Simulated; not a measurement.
The same molecule with X = O, S, Se, Te. PBE0-D4/def2-TZVP geometries, multiplicity 1. Each molecule was computed in one conformer, which needn't be the lowest.

Elements past krypton have def2 core potentials. Scalar relativity is left out up to krypton.

```csv
X,molecule,mean X–C bond length / Å,mean X–H bond length / Å,HOMO energy (PBE0/def2-TZVPP) / eV,HOMO energy (PBE/def2-TZVPP) / eV,HOMO–LUMO gap (B3LYP/def2-TZVPP) / eV
O,`CNCO`,1.399,0.963,-6.78,-5.35,7.43
S,`CNCS`,1.819,1.341,-6.62,-5.26,6.55
Te,`CNC[TeH]`,2.159,1.658,-6.09,-5.03,5.05
```

(1) Give the row for X = Se, `CNC[SeH]`. (Best estimate.)

Results:

(1) The calculation gave: 
| X | molecule | mean X–C bond length / Å | mean X–H bond length / Å | HOMO energy (PBE0/def2-TZVPP) / eV | HOMO energy (PBE/def2-TZVPP) / eV | HOMO–LUMO gap (B3LYP/def2-TZVPP) / eV |
| --- | --- | --- | --- | --- | --- | --- |
| Se | `CNC[SeH]` | 1.963 | 1.468 | -6.46 | -5.22 | 6.05 |

From O to Te the mean X–C bond length rises at each step, by 0.760 Å in all; the mean X–H bond length rises at each step, by 0.695 Å in all; the HOMO energy (PBE0/def2-TZVPP) rises at each step, by 0.69 eV in all; the HOMO energy (PBE/def2-TZVPP) rises at each step, by 0.32 eV in all; the HOMO–LUMO gap (B3LYP/def2-TZVPP) falls at each step, by 2.38 eV in all. Bonds lengthen as the atom grows down the group.

B3LYP here is the variant with VWN-RPA as its local correlation; programs differ in this.

Spin–orbit coupling is left out; it splits and shifts lone-pair levels of the heavy atoms by tenths of an eV.

Positive LUMOs are unbound, so they and the gaps depend on the basis.

Wall times of runs on species here (11 atoms): PBE0-D4/def2-TZVPP single point (4 runs), 2 to 3.3 s each; PBE0-D4/def2-TZVP relaxation (4 runs), 25 to 39 s each; PBE0-D4/def2-TZVP vibrational analysis (3 runs), 2.3 to 2.5 min each. They ran on 2 to 4 threads of various AMD EPYC, Arm Neoverse and Intel Xeon processors (where recorded). Some hosts were shared, and the program was a development build.
